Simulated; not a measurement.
Polarisability of the hassium ion Hs3+, [Rn] 5f14 6d4 7s1, at imaginary frequency. All-electron calculation, scalar-relativistic Kohn-Sham, LB94 model potential, spin-polarised, spherical densities, finite nucleus; open shells are filled with parallel spins first (spin-orbit coupling, left out, can overturn this in heavy ions); Fermi nuclear charge, rms radius 5.97 fm (estimated from 0.836 A^(1/3) + 0.57 fm). Program: a radial shooting solver on a logarithmic mesh with Libxc functionals. Response by self-consistent Sternheimer equations with the Hartree and adiabatic LDA kernel, the relativistic mass of each level held fixed and spin-orbit coupling left out.

| w (hartree) | alpha1(iw) (bohr^3) |
|---|---|
| 0.00266 | 12.51 |
| 0.0143 | 12.50 |
| 0.0360 | 12.46 |
| 0.0697 | 12.35 |
| 0.118 | 12.07 |
| 0.186 | 11.50 |
| 0.280 | 10.51 |
| 0.413 | 9.055 |
| 0.605 | 7.288 |
| 0.892 | 5.457 |
| 1.35 | 3.773 |
| 2.12 | 2.351 |
| 3.59 | 1.261 |
| 6.94 | 0.5217 |
| 17.5 | 0.1231 |

Static values: alpha1 = 12.51 bohr^3 (1.853 angstrom^3; uncoupled 20.75). C6 = 95.37, triple-dipole C9 = 800.7 atomic units. One-pole (London) frequency 4 C6 / (3 alpha1^2) = 0.813 hartree, against 1.505 for minus the highest occupied eigenvalue.

Cost: the calculation behind this took 4.2 s of wall time on one thread (processor not recorded).
